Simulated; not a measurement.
The gradient vanishes at this geometry of SiGeCl2 (point group Cs).

```xyz
4

Si    -0.0554     0.0000    -1.9562
Ge    -0.7938     0.0000     0.1526
Cl    -0.8354     0.0000     2.2825
Cl     1.6845     0.0000    -0.4789
```
Charge 0, spin multiplicity 1.

A frequency calculation with PBE0-D3(BJ)/def2-TZVP, restricted as run follows. What does it show?

First-order saddle, 78i cm⁻¹. Modes (cm⁻¹): 78i, 78, 92, 334, 394, 492. The lowest imaginary mode moves mainly Si1, Cl3, Ge2. Stepping along it and relaxing lowers the energy by 134.1 kJ/mol: the atoms rearrange to a network that is three-dimensional, 5 bonds (2 Cl with 2 neighbours, 1 Ge with 3 neighbours, 1 Si with 3 neighbours), and the point group is then Cs (minimum). The finite-difference Hessian keeps the D3 coordination weights fixed.
